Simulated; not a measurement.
Input:

```yaml
crystal:
  periodic: [false, false, false]
  atoms:
    - { symbol: B, position_ang: [0.030252, -0.131882, 0.175047] }
    - { symbol: F, position_ang: [0.209087, 0.664602, 1.25642] }
    - { symbol: F, position_ang: [1.062678, -0.124547, -0.702324] }
    - { symbol: F, position_ang: [-1.192778, -0.029929, -0.39901] }
    - { symbol: "N", position_ang: [0.050443, -1.686996, 0.810407] }
    - { symbol: H, position_ang: [-0.0978, -2.364942, 0.079233] }
    - { symbol: H, position_ang: [0.93904, -1.873851, 1.248223] }
    - { symbol: H, position_ang: [-0.677323, -1.791955, 1.500003] }
basis:
  gaussian: { orbitals: def2-SVP }
hamiltonian:
  xc: hf
neb:
  order_check: false
  images: 5
  f_tol: 0.05
  max_iterations: 60
  final_atoms:
    - { symbol: B, position_ang: [0.11229527, -0.61090194, -0.50121074] }
    - { symbol: F, position_ang: [-0.40238527, 0.08115269, 2.66976515] }
    - { symbol: F, position_ang: [1.18127984, 0.08767676, -0.79663881] }
    - { symbol: F, position_ang: [-1.02380116, -0.29017828, -1.07078621] }
    - { symbol: "N", position_ang: [0.1780341, -1.66832406, 0.42768239] }
    - { symbol: H, position_ang: [-0.57346877, -2.32702409, 0.48705525] }
    - { symbol: H, position_ang: [1.06704503, -2.04573089, 0.69109605] }
    - { symbol: H, position_ang: [-0.21540003, -0.56617019, 2.06103592] }
  initial_path:
    images:
      - { positions_ang: [[0.030252, -0.131882, 0.175047], [0.209087, 0.664602, 1.25642], [1.062678, -0.124547, -0.702324], [-1.192778, -0.029929, -0.39901], [0.050443, -1.686996, 0.810407], [-0.0978, -2.364942, 0.079233], [0.93904, -1.873851, 1.248223], [-0.677323, -1.791955, 1.500003]] }
      - { positions_ang: [[0.00420812, -0.09334133, 0.1090121], [0.13340804, 0.45270001, 1.38630113], [1.06917633, -0.0783764, -0.7030448], [-1.19571511, -0.04734498, -0.48631808], [0.07176645, -1.70764524, 0.74177632], [-0.19205734, -2.42399688, 0.08787868], [0.86019442, -1.89877227, 1.32002412], [-0.4273819, -1.54272291, 1.51236953]] }
      - { positions_ang: [[-0.02183577, -0.05480066, 0.04297721], [0.05772907, 0.24079803, 1.51618225], [1.07567466, -0.03220581, -0.7037656], [-1.19865223, -0.06476097, -0.57362616], [0.0930899, -1.72829449, 0.67314564], [-0.28631468, -2.48305175, 0.09652436], [0.78134885, -1.92369355, 1.39182525], [-0.1774408, -1.29349081, 1.52473606]] }
      - { positions_ang: [[-0.04787965, -0.01625999, -0.02305769], [-0.01794989, 0.02889604, 1.64606338], [1.08217299, 0.01396479, -0.70448641], [-1.20158934, -0.08217695, -0.66093425], [0.11441335, -1.74894373, 0.60451496], [-0.38057202, -2.54210663, 0.10517004], [0.70250327, -1.94861482, 1.46362637], [0.0725003, -1.04425872, 1.53710259]] }
      - { positions_ang: [[0.00551199, -0.21447397, -0.18244204], [-0.14609502, 0.04631492, 1.9872973], [1.11520861, 0.03853544, -0.73520387], [-1.14232662, -0.15151073, -0.79755157], [0.13562026, -1.72207051, 0.54557077], [-0.44487094, -2.47041245, 0.23246511], [0.82401719, -1.98098684, 1.20611627], [-0.02346648, -0.88489587, 1.71174704]] }
      - { positions_ang: [[0.05890363, -0.41268796, -0.34182639], [-0.27424015, 0.06373381, 2.32853123], [1.14824422, 0.0631061, -0.76592134], [-1.08306389, -0.2208445, -0.93416889], [0.15682718, -1.69519728, 0.48662658], [-0.50916985, -2.39871827, 0.35976018], [0.94553111, -2.01335886, 0.94860616], [-0.11943325, -0.72553303, 1.88639148]] }
      - { positions_ang: [[0.11229527, -0.61090194, -0.50121074], [-0.40238527, 0.08115269, 2.66976515], [1.18127984, 0.08767676, -0.79663881], [-1.02380116, -0.29017828, -1.07078621], [0.1780341, -1.66832406, 0.42768239], [-0.57346877, -2.32702409, 0.48705525], [1.06704503, -2.04573089, 0.69109605], [-0.21540003, -0.56617019, 2.06103592]] }
```

Command:

```bash
$ dft run input.yaml --threads 1 --pin off --max-ram 2048MiB --backend cpu --events-out ev --progress --plain --runs-dir out
```

Hardware: 1 thread of AMD EPYC 9R45 96-Core Processor (Zen 5) (shared host).

Question: Roughly how long does this run take, and how much memory?

Answer: 38 s, with a peak of 0.17 GiB, for 13 band iterations.
